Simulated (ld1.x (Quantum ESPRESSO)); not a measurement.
**polonium: RRKJ pseudisation with PBE, fully relativistic reference atom.**

The input file (ld1.x (Quantum ESPRESSO) 7.5):

```
&input
   title='Po', zed=84., rel=2, dft='PBE', iswitch=3,
   config='[Xe] 4f14 5d10 6s1.75 6p4.25', rel_dist='average',
   nld=5, rlderiv=1.55, eminld=-15.0, emaxld=5.0, deld=0.04
 /
 &inputp
   pseudotype=2, tm=.false., rho0=0.02, lloc=-2, rcloc=0.80,
   nlcc=.true., new_core_ps=.true., rcore=0.55,
   file_pseudopw='Po.UPF', file_wfcaegen='ae.wfc', file_wfcncgen='nc.wfc', file_beta='beta', file_chi='chi'
 /
3
5S  1  0   2.00   0.00  1.15  1.15  0.0
5P  2  1   6.00   0.00  1.00  1.00  0.0
5D  3  2  10.00   0.00  1.40  1.40  0.0
 &test
   configts(1)='5s2 5p6 5d10 6s1.75 6p4.25'
 /
```

Command:

```bash
ld1.x < Po.in > Po.out
```

The program printed (shortened: banner, matrices, multipoles, cross overlaps and the repeated all-electron block are left out):

```
[... start of the log left out ...]
      Enforcing V''(0)=0 (lloc=-2)

      Local pseudo, rcloc= 0.794 Estimated cut-off energy=    48.90 Ry

      Computing core charge for nlcc:

       r > 0.55 : true rho core
      Core charge pseudized with two Bessel functions
      Integrated core pseudo-charge :  48.55

     Fully relativistic calculation: |psi|^2

     Wfc 5S LC norm =  0.99921056 SC norm =  0.00078899 missing  0.00000045

     Wfc 5P LC norm =  0.99929940 SC norm =  0.00070018 missing  0.00000041

     Wfc 5P LC norm =  0.99940922 SC norm =  0.00058835 missing  0.00000243

     Wfc 5D LC norm =  0.99959792 SC norm =  0.00040176 missing  0.00000032

     Wfc 5D LC norm =  0.99962236 SC norm =  0.00036645 missing  0.00001119

      Wfc   5S  rcut= 1.155  Estimated cut-off energy=       40.60 Ry
      Using 4 Bessel functions for this wfc, rho(0) = 0.020
      This function has    0 nodes for 0 < r <    1.155

      Wfc   5P  rcut= 0.994  Estimated cut-off energy=      181.51 Ry
     l=   1 Node at 0.18162398
      This function has    1 nodes for 0 < r <    0.994

 %%%%%%%%%%%%%%%%%%%%%%%%%%%%%%%%%%%%%%%%%%%%%%%%%%%%%%%%%%%%%%%%%%%%%%%%%%%%%%
     Error in routine compute_phi (1):
     phi has nodes before r_c
 %%%%%%%%%%%%%%%%%%%%%%%%%%%%%%%%%%%%%%%%%%%%%%%%%%%%%%%%%%%%%%%%%%%%%%%%%%%%%%

     stopping ...
```

The run stopped because the RRKJ expansion in Bessel functions gave a pseudo-wave with a node inside its radius.

The run took about 0.14 s on one core of a shared server CPU.
